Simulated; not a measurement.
Values are calculated unless marked as measured or tabulated.
Fr+, 86 electrons, occupied as [Rn]. Level of theory: Dirac Kohn-Sham, PBE, spin-unpolarised, spherical densities, point nucleus (a radial shooting solver on a logarithmic mesh with Libxc functionals).

Unscreened Slater integrals over Kohn-Sham orbitals (hartree). Large and small components are both included.

| integral | value |
|---|---|
| F0(6p3/2,6p3/2) | 0.38816 |
| F2(6p3/2,6p3/2) | 0.21069 |
| F0(6p3/2,6p1/2) | 0.41130 |
| G2(6p3/2,6p1/2) | 0.21387 |
| F0(6p3/2,6s1/2) | 0.43402 |
| G1(6p3/2,6s1/2) | 0.25446 |
| F0(6p3/2,5d5/2) | 0.47986 |
| F2(6p3/2,5d5/2) | 0.14870 |
| G1(6p3/2,5d5/2) | 0.046191 |
| G3(6p3/2,5d5/2) | 0.042520 |
| F0(6p1/2,6p1/2) | 0.44082 |
| F0(6p1/2,6s1/2) | 0.47091 |
| G1(6p1/2,6s1/2) | 0.31779 |
| F0(6p1/2,5d5/2) | 0.53553 |
| G3(6p1/2,5d5/2) | 0.066884 |
| F0(6s1/2,6s1/2) | 0.50996 |
| F0(6s1/2,5d5/2) | 0.60214 |
| G2(6s1/2,5d5/2) | 0.11571 |
| F0(5d5/2,5d5/2) | 0.85796 |
| F2(5d5/2,5d5/2) | 0.45331 |
| F4(5d5/2,5d5/2) | 0.30641 |

Time and hardware: the run behind this took 0.17 s of wall time on one thread of Arm Neoverse V2. The host was shared, so the time is rough.
